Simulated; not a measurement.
Born–Oppenheimer molecular dynamics of BrH$_{5}$OSi (8 atoms, charge 0, multiplicity 1). It starts at the highest image of a converged band, a first-order saddle point between two minima.

The calculation used an electronic-structure code, RKS PBE-D4/def2-SVP.

| Quantity | Value |
| --- | --- |
| ensemble | NVE (velocity Verlet) |
| time step | 0.5 fs |
| steps asked | 200 |
| starting velocities drawn for | 100 K |
| seed | 4696 |

Frames 2.5 fs apart, positions in Å, forces in eV/Å.

Velocities at 65.0 fs (Å/ps):

```
Si -3.87 -4.26 9.44
H 11.50 -47.06 -65.73
H 15.21 12.75 11.07
H -21.53 -23.48 -10.61
O 3.00 4.71 -0.91
H 14.90 -40.75 -63.99
Br 0.37 1.53 -1.56
H 10.74 21.02 4.09
```

```xyz
8
Properties=species:S:1:pos:R:3:forces:R:3 time_fs=65.0 energy_less_start_eV=-0.923 T=1291
Si -0.212 0.215 0.166 3.28 3.99 -1.75
H 1.004 -2.485 -4.262 -0.03 -0.11 0.32
H 0.602 -0.394 -0.952 0.46 0.55 0.21
H -0.890 1.424 -0.464 -0.31 -0.35 0.32
O 0.750 0.787 1.433 -0.27 -0.33 -0.12
H 0.933 -2.748 -3.533 0.03 0.12 -0.31
Br -1.296 -1.445 0.553 -3.23 -3.89 1.43
H 0.328 0.763 2.313 0.07 0.03 -0.10
8
Properties=species:S:1:pos:R:3:forces:R:3 time_fs=67.5 energy_less_start_eV=-0.902 T=1263
Si -0.218 0.209 0.188 3.58 4.29 -2.01
H 1.032 -2.605 -4.420 0.01 0.05 -0.16
H 0.653 -0.346 -0.917 0.34 0.45 0.23
H -0.952 1.356 -0.480 -0.26 -0.18 0.38
O 0.756 0.798 1.431 -0.29 -0.27 -0.02
H 0.971 -2.848 -3.699 -0.02 -0.05 0.17
Br -1.296 -1.443 0.550 -3.40 -4.34 1.48
H 0.357 0.816 2.320 0.02 0.04 -0.08
8
Properties=species:S:1:pos:R:3:forces:R:3 time_fs=70.0 energy_less_start_eV=-0.973 T=1354
Si -0.216 0.212 0.205 3.49 4.03 -2.01
H 1.060 -2.723 -4.585 0.01 0.05 -0.16
H 0.724 -0.272 -0.870 0.20 0.30 0.15
H -1.030 1.278 -0.473 -0.23 0.10 0.34
O 0.762 0.808 1.428 -0.19 -0.15 0.10
H 1.008 -2.949 -3.858 -0.01 -0.05 0.17
Br -1.299 -1.444 0.548 -3.21 -4.36 1.39
H 0.387 0.873 2.323 -0.07 0.07 0.03
8
Properties=species:S:1:pos:R:3:forces:R:3 time_fs=72.5 energy_less_start_eV=-1.091 T=1506
Si -0.207 0.223 0.218 2.93 3.40 -1.95
H 1.089 -2.838 -4.756 -0.02 -0.09 0.32
H 0.807 -0.180 -0.814 0.04 0.14 -0.02
H -1.122 1.205 -0.447 -0.10 0.30 0.28
O 0.768 0.818 1.427 -0.08 0.05 0.53
H 1.045 -3.052 -4.009 0.02 0.10 -0.32
Br -1.305 -1.448 0.547 -2.71 -3.97 1.20
H 0.414 0.933 2.326 -0.07 0.06 -0.06
8
Properties=species:S:1:pos:R:3:forces:R:3 time_fs=75.0 energy_less_start_eV=-1.201 T=1648
Si -0.192 0.242 0.227 1.97 2.61 -1.96
H 1.118 -2.958 -4.914 0.00 0.03 -0.10
H 0.892 -0.079 -0.759 -0.16 0.01 -0.19
H -1.218 1.150 -0.403 0.21 0.34 0.28
O 0.772 0.828 1.427 0.09 0.30 1.03
H 1.082 -3.151 -4.175 -0.01 -0.02 0.10
Br -1.312 -1.455 0.546 -2.02 -3.30 0.98
H 0.436 0.996 2.326 -0.08 0.03 -0.13
8
Properties=species:S:1:pos:R:3:forces:R:3 time_fs=77.5 energy_less_start_eV=-1.260 T=1725
Si -0.173 0.266 0.232 0.90 1.77 -1.94
H 1.146 -3.077 -5.076 0.01 0.05 -0.22
H 0.967 0.022 -0.715 -0.37 -0.11 -0.34
H -1.302 1.115 -0.342 0.57 0.33 0.25
O 0.778 0.839 1.430 0.33 0.49 1.29
H 1.119 -3.251 -4.335 -0.01 -0.05 0.23
Br -1.321 -1.465 0.547 -1.29 -2.52 0.73
H 0.453 1.062 2.318 -0.15 0.03 0.00
8
Properties=species:S:1:pos:R:3:forces:R:3 time_fs=80.0 energy_less_start_eV=-1.289 T=1763
Si -0.151 0.295 0.232 0.03 0.96 -1.71
H 1.175 -3.193 -5.248 -0.01 -0.07 0.32
H 1.021 0.117 -0.692 -0.50 -0.21 -0.45
H -1.353 1.101 -0.267 0.75 0.38 0.14
O 0.784 0.851 1.439 0.50 0.60 1.46
H 1.156 -3.353 -4.486 0.01 0.07 -0.31
Br -1.331 -1.476 0.548 -0.61 -1.73 0.50
H 0.462 1.130 2.311 -0.18 0.00 0.06
8
Properties=species:S:1:pos:R:3:forces:R:3 time_fs=82.5 energy_less_start_eV=-1.333 T=1819
Si -0.130 0.325 0.229 -0.43 0.26 -1.19
H 1.204 -3.312 -5.406 0.00 0.01 -0.04
H 1.045 0.199 -0.696 -0.51 -0.28 -0.50
H -1.360 1.109 -0.184 0.63 0.50 -0.05
O 0.793 0.867 1.453 0.51 0.62 1.52
H 1.193 -3.452 -4.651 0.00 -0.01 0.04
Br -1.341 -1.489 0.549 -0.05 -1.00 0.28
H 0.460 1.196 2.306 -0.15 -0.10 -0.06
8
Properties=species:S:1:pos:R:3:forces:R:3 time_fs=85.0 energy_less_start_eV=-1.391 T=1894
Si -0.109 0.356 0.224 -0.54 -0.27 -0.48
H 1.232 -3.431 -5.565 0.00 0.04 -0.27
H 1.040 0.265 -0.729 -0.42 -0.32 -0.47
H -1.331 1.148 -0.104 0.29 0.61 -0.23
O 0.803 0.884 1.473 0.45 0.44 1.14
H 1.230 -3.551 -4.814 0.00 -0.04 0.28
Br -1.351 -1.503 0.551 0.39 -0.34 0.08
H 0.448 1.257 2.298 -0.17 -0.14 -0.05
8
Properties=species:S:1:pos:R:3:forces:R:3 time_fs=87.5 energy_less_start_eV=-1.443 T=1961
Si -0.089 0.386 0.217 -0.58 -0.53 0.21
H 1.261 -3.548 -5.736 0.00 -0.04 0.29
H 1.010 0.312 -0.790 -0.31 -0.32 -0.33
H -1.284 1.222 -0.038 0.02 0.58 -0.32
O 0.815 0.903 1.497 0.37 0.12 0.49
H 1.266 -3.653 -4.966 0.00 0.04 -0.29
Br -1.361 -1.517 0.552 0.71 0.26 -0.08
H 0.427 1.311 2.287 -0.21 -0.11 0.03
8
Properties=species:S:1:pos:R:3:forces:R:3 time_fs=90.0 energy_less_start_eV=-1.461 T=1984
Si -0.071 0.415 0.211 -0.82 -0.45 0.68
H 1.290 -3.667 -5.894 0.00 0.00 0.03
H 0.960 0.341 -0.870 -0.23 -0.29 -0.08
H -1.234 1.330 0.010 0.07 0.26 -0.31
O 0.828 0.922 1.523 0.17 -0.13 -0.01
H 1.303 -3.752 -5.130 0.00 0.00 -0.03
Br -1.371 -1.530 0.554 0.95 0.77 -0.20
H 0.393 1.357 2.278 -0.14 -0.16 -0.08
8
Properties=species:S:1:pos:R:3:forces:R:3 time_fs=92.5 energy_less_start_eV=-1.407 T=1914
Si -0.055 0.444 0.206 -1.12 -0.20 0.93
H 1.318 -3.786 -6.051 -0.01 0.03 -0.31
H 0.897 0.351 -0.955 -0.15 -0.26 0.21
H -1.179 1.452 0.040 0.25 -0.18 -0.25
O 0.842 0.941 1.549 -0.06 -0.34 -0.43
H 1.340 -3.851 -5.295 0.01 -0.03 0.31
Br -1.379 -1.544 0.556 1.11 1.18 -0.27
H 0.352 1.394 2.263 -0.03 -0.20 -0.19
```

Of the whole run (100 fs, mean temperature of the second half 1718 K): The conserved energy stayed within 0.029 meV per atom of its start (net change 0.0083 meV per atom), so the integration is sound. The system heated up, since it started high on the potential surface and ran downhill. A run of 0.1 ps of so small a system gives no equilibrium averages. The orbitals stay closed-shell, which can raise the energy where a bond breaks towards radicals; this wasn't checked here.

Run time: 4.1 min on 2 threads of Arm Neoverse V2, on a shared host, peak memory 0.12 GiB.
